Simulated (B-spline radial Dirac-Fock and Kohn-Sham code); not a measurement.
## X-ray scattering factor of Rn⁵²⁺

System: the Rn⁵²⁺ ion, [Ar] 3d10 4s2 4p4.

The computed values come from a radial atomic solver: configuration-average Dirac-Fock orbitals. f₀ is the Fourier transform of the spherical electron density, S the Waller-Hartree incoherent function, and s = sin θ/λ.

```tsv
s (Å⁻¹)	f₀	S
0	34.000	0.000
0.05	33.977	0.024
0.06	33.967	0.034
0.08	33.941	0.061
0.09	33.925	0.077
0.11	33.889	0.114
0.13	33.845	0.159
0.16	33.765	0.240
0.19	33.670	0.337
0.23	33.518	0.489
0.28	33.291	0.717
0.33	33.022	0.982
0.4	32.582	1.411
0.48	31.994	1.970
0.57	31.236	2.670
0.69	30.096	3.683
0.83	28.627	4.924
0.99	26.845	6.351
1.19	24.585	8.069
1.43	21.992	9.975
1.72	19.198	12.033
2.06	16.455	14.133
2.48	13.722	16.352
```

f₀ starts at the number of electrons, 34, and has fallen to half at s ≈ 1.99 Å⁻¹. The sum of ⟨r²⟩ over the electrons is 1.252 bohr².
